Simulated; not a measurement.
A set of 12 reactions (redistribution), with CCSD(T)/CBS values in kJ/mol:

```json
{"reaction": "`OB(O)O` + `[SiH3]C[O][SnH3]` → `OB(O)OC[SiH3]` + `[OH][SnH3]`", "ΔE": "16.6"}
{"reaction": "`C[NH][GeH]([F])[F]` + `COB(F)F` → `C[O][GeH]([F])[F]` + `CNB(F)F`", "ΔE": "-8.2"}
{"reaction": "`O=CB[SiH3]` + `CC[SiH2][TeH]` → `O=CB[TeH]` + `CC[SiH2][SiH3]`", "ΔE": "-28.8"}
{"reaction": "`[SH][Al]([SH])[Cl]` + `BC[SiH2]F` → `[SH][AlH][SH]` + `BC[SiH](F)Cl`", "ΔE": "51.7"}
{"reaction": "`CC(=O)[O][Ge]([F])([F])[F]` + `[NH2][GeH3]` → `[NH2][Ge]([F])([F])[F]` + `CC(=O)[O][GeH3]`", "ΔE": "-34.9"}
{"reaction": "`N#C[SiH](F)F` + `[F][GaH][Cl]` → `F[SiH](F)F` + `N#[C][GaH][Cl]`", "ΔE": "-83.5"}
{"reaction": "`[OH][SnH]([Cl])[Cl]` + `[SH][GeH3]` → `[OH][SnH2][Cl]` + `[SH][GeH2][Cl]`", "ΔE": "19.5"}
{"reaction": "`[SiH3]N[SiH2][SeH]` + `[SiH3]C[SiH2]Cl` → `[SiH3]N[SiH2][SiH2]Cl` + `[SiH3]C[SeH]`", "ΔE": "137.7"}
{"reaction": "`C[S][K]` + `Cl[SiH](Cl)I` → `[K][I]` + `CS[SiH](Cl)Cl`", "ΔE": "-132.3"}
{"reaction": "`C[O][GeH]([F])[Cl]` + `[Cl][Ga]([Cl])[I]` → `[F][GeH]([Cl])[I]` + `C[O][Ga]([Cl])[Cl]`", "ΔE": "35.3"}
{"reaction": "`[SiH3][O][In]([Cl])[Cl]` + `[OH][Al]([F])[Cl]` → `[Cl][In]([Cl])[Cl]` + `[OH][Al]([F])[O][SiH3]`", "ΔE": "-63.6"}
{"reaction": "`C[CH2][AlH][CH2]C` + `NCB[TeH]` → `C[CH2][AlH][TeH]` + `CCBCN`", "ΔE": "-76.2"}
```

Isolated molecules relaxed with PBE0-D4/def2-TZVP; ΔE leaves out vibrations. CCSD(T)/CBS is the MP2 limit (def2-TZVPP, def2-QZVPP) plus CCSD(T) − MP2 in def2-TZVPP, frozen cores. This one scheme is used for every species. Functionals use def2-TZVPP. B3LYP here is the variant with VWN-RPA as its local correlation; programs differ in this. Elements past krypton have def2 core potentials. For Ga, Ge, I, In, K, Se, Sn, Te outer-core shells are correlated without core-valence functions, which leaves a few kJ/mol of doubt a bond. Scalar relativity is left out up to krypton. One conformer a species, not always the lowest. Close contacts that the SMILES don't draw, and that count in the energies: Ge···O 2.15 Å in `CC(=O)[O][Ge]([F])([F])[F]`.

Task: Give the mean, mean absolute and largest difference (level minus CCSD(T)/CBS, kJ/mol) for: r2SCAN-D4, PBE0-D4, B3LYP-D4, B2PLYP, PBE, PBE0, B3LYP, HF/def2-TZVPP, MP2/def2-TZVPP, SCS-MP2/def2-TZVPP, CCSD/def2-TZVPP, HF/def2-QZVPP, SCS-MP2/def2-QZVPP, CCSD/CBS(def2). (An estimate is asked.)

Result: Computed: 
| level | mean | mean absolute | largest |
| --- | --- | --- | --- |
| r2SCAN-D4 | -0.6 | 4.1 | -9.8 |
| PBE0-D4 | -2.0 | 3.9 | 7.8 |
| B3LYP-D4 | -2.3 | 3.8 | -9.3 |
| B2PLYP | -1.4 | 2.7 | -7.0 |
| PBE | -0.2 | 5.5 | 15.8 |
| PBE0 | -1.9 | 3.7 | 7.9 |
| B3LYP | -2.0 | 3.7 | -10.9 |
| HF/def2-TZVPP | -5.5 | 9.6 | -28.0 |
| MP2/def2-TZVPP | -0.4 | 2.8 | -7.9 |
| SCS-MP2/def2-TZVPP | -1.1 | 2.7 | -7.5 |
| CCSD/def2-TZVPP | -2.4 | 3.2 | -9.9 |
| HF/def2-QZVPP | -5.1 | 9.0 | -24.0 |
| SCS-MP2/def2-QZVPP | -0.2 | 1.7 | 3.7 |
| CCSD/CBS(def2) | -0.9 | 1.6 | -3.7 |

The largest T1 diagnostic in the set is 0.021, for `O=CB[SiH3]` (customary mark 0.02).

CCSD(T)/CBS is a level of theory with its own doubt, and the functionals carry their triple-zeta basis error, so these figures describe this set and don't rank the functionals.

Wall-clock times of runs on species here (2 to 16 atoms): PBE0-D4/def2-TZVPP single point (48 runs), 0.8 to 10 s each on 2 to 4 threads, plus one NVIDIA H100 GPU for 2 of the runs; B3LYP-D4/def2-TZVPP single point (48 runs), 1 to 15 s each on 2 to 4 threads, plus one NVIDIA H100 GPU for 2 of the runs; CCSD(T)/def2-QZVPP single point (8 runs), 3 s to 2.7 min each on 2 to 4 threads, plus one NVIDIA H100 GPU for 7 of the runs; MP2/def2-QZVPP single point (40 runs), 3 to 62 s each on 2 to 4 threads, plus one NVIDIA H100 GPU for 3 of the runs; CCSD(T)/def2-TZVPP single point (48 runs), 1.7 s to 17 min each on 2 to 4 threads, plus one NVIDIA H100 GPU for 8 of the runs; PBE0-D4/def2-TZVP vibrational analysis (39 runs), 14 s to 8.4 min each on 2 to 4 threads, plus one NVIDIA H100 GPU for one of the runs. They ran on various AMD EPYC, Arm Neoverse and Intel Xeon processors (where recorded). Some hosts and some GPUs were shared, and the program was a development build.
